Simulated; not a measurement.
Values are calculated unless marked as measured or tabulated.
Species: Ac4+. Configuration: [Xe] 4f14 5d10 6s1.75 6p5 7s0.25 (fractional occupations, a model configuration). Level of theory: Dirac Kohn-Sham, revPBE, spin-unpolarised, spherical densities, finite nucleus; open shells fill j = l - 1/2 first; Fermi nuclear charge, rms radius 5.6697 fm (a radial shooting solver on a logarithmic mesh with Libxc functionals).

Normalised radial functions P(r) = r R(r) (large component), r in bohr:

| r | 6s1/2 | 6p1/2 |
|---|---|---|
| 0.0006567 | 0.0443 | 0.0059 |
| 0.001053 | 0.0608 | 0.0092 |
| 0.001674 | 0.0807 | 0.0144 |
| 0.002663 | 0.1024 | 0.0232 |
| 0.004269 | 0.1201 | 0.0384 |
| 0.00679 | 0.1201 | 0.0633 |
| 0.0108 | 0.0818 | 0.1011 |
| 0.01717 | -0.0128 | 0.1463 |
| 0.02753 | -0.1415 | 0.1669 |
| 0.04379 | -0.1762 | 0.0915 |
| 0.06965 | 0.0276 | -0.1114 |
| 0.1117 | 0.2627 | -0.2272 |
| 0.1776 | -0.0406 | 0.0812 |
| 0.2824 | -0.3556 | 0.3143 |
| 0.4492 | 0.3021 | -0.2492 |
| 0.7201 | 0.3356 | -0.3713 |
| 1.145 | -0.7598 | 0.5837 |
| 1.822 | -0.8155 | 0.8590 |
| 2.92 | -0.1894 | 0.2865 |
| 4.644 | -0.0085 | 0.0219 |
| 7.387 | 0.0000 | 0.0002 |

6s1/2: eigenvalue -74.811 eV, 5 radial nodes at r = 0.0163, 0.0667, 0.172, 0.380, 0.836 bohr, <r> = 1.57 bohr, 90 % of the charge inside 2.21 bohr. 6p1/2: eigenvalue -58.848 eV, 4 radial nodes at r = 0.0553, 0.163, 0.382, 0.881 bohr, <r> = 1.73 bohr, 90 % of the charge inside 2.46 bohr.

Run time: the run behind this took 0.19 s (wall time) on one thread (processor not recorded).
